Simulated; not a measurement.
H3AlB, SMILES `[BH-][AlH2]` (charge -1, multiplicity 1).

Z-matrix (Å, degrees):
```
Al
H 1 1.6214
H 1 1.6214 2 115.38
B 1 1.9718 2 122.24 3 179.38
H 4 1.1990 2 154.20 1 -178.58
```
Charge -1, spin multiplicity 1.

Give the natural occupations of the active orbitals, the CASSCF energy and the corrected energy for all-electron SC-NEVPT2@CASSCF(2e,2o)/aug-cc-pVTZ // PBE0-D3(BJ)/def2-TZVPD.


```json
{
  "natural_occupations": "1.91, 0.09",
  "CASSCF energy": "-268.2769 Ha",
  "corrected_energy": "-268.4625 Ha"
}
```
